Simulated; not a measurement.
Reactions of C3H6OSi, SMILES `C=C=C(O)[SiH3]`.

Isolated molecules relaxed with PBE0-D4/def2-TZVP; ΔE leaves out vibrations. CCSD(T)/CBS adds triple-zeta CCSD(T) − MP2 to the extrapolated MP2 energy (def2 sets, frozen cores). This one scheme is used for every species. Functionals use def2-TZVPP. For Ge, Mg outer-core shells are correlated without core-valence functions, which leaves a few kJ/mol of doubt a bond. Scalar relativity is left out up to krypton. Each species was taken in one conformer, which may not be the lowest.

| reaction | B2PLYP (kJ/mol) | ωB97M-V (kJ/mol) | HF/CBS(def2) (kJ/mol) | CCSD(T)/CBS(def2) (kJ/mol) |
| --- | --- | --- | --- | --- |
| `C=C=C(O)[SiH3]` + `[OH][Mg][SH]` → `[SiH3][O][Mg][SH]` + `C=C=CO` | -120 | -115 | -142 | -119 |
| `C=C=C(O)[SiH3]` + `BN=CO` → `B/N=C(/O)[SiH3]` + `C=C=CO` | 13 | 13 | 15 | 12 |
| `C=C=C(O)[SiH3]` + `OCCO` → `OCCO[SiH3]` + `C=C=CO` | -88 | -84 | -105 | -85 |
| `C=C=C(O)[SiH3]` + `C=CNC` → `C=C([SiH3])NC` + `C=C=CO` | 15 | 10 | 19 | 10 |
| `C=C=C(O)[SiH3]` + `C1O[SiH2]O1` → `[SiH3]C1O[SiH2]O1` + `C=C=CO` | 29 | 26 | 33 | 27 |
| `C=C=C(O)[SiH3]` + `NCN` → `NCN[SiH3]` + `C=C=CO` | -42 | -42 | -52 | -41 |
| `C=C=C(O)[SiH3]` + `B[SiH](C)Cl` → `B[SiH](C)[SiH3]` + `C=C=C(O)Cl` | 165 | 166 | 191 | 165 |
| `C=C=C(O)[SiH3]` + `O[CH](Cl)[GeH3]` → `O[CH]([SiH3])[GeH3]` + `C=C=C(O)Cl` | 42 | 39 | 51 | 40 |
| `C=C=C(O)[SiH3]` + HCl → `C=C=C([SiH3])Cl` + H₂O | -18 | -17 | -12 | -24 |
| `C=C=C(O)[SiH3]` + `CB[SiH2]S` → `C=C=C(O)[SiH2]S` + `CB[SiH3]` | -2 | -1 | 0 | -1 |

Largest T1 diagnostic: 0.015, for `BN=CO`.

Wall times of runs on species here (2 to 14 atoms): PBE0-D4/def2-TZVPP single point (25 runs), 0.2 to 6.5 s each; wB97M-V/def2-TZVPP single point (25 runs), 0.55 to 23 s each; PBE0-D4/def2-TZVP relaxation (25 runs), 0.65 to 86 s each; PBE0-D4/def2-TZVP vibrational analysis (16 runs), 0.8 s to 2.7 min each. They ran on 2 to 4 threads of various AMD EPYC, Arm Neoverse and Intel Xeon processors (where recorded). Some hosts were shared, and the program was a development build.
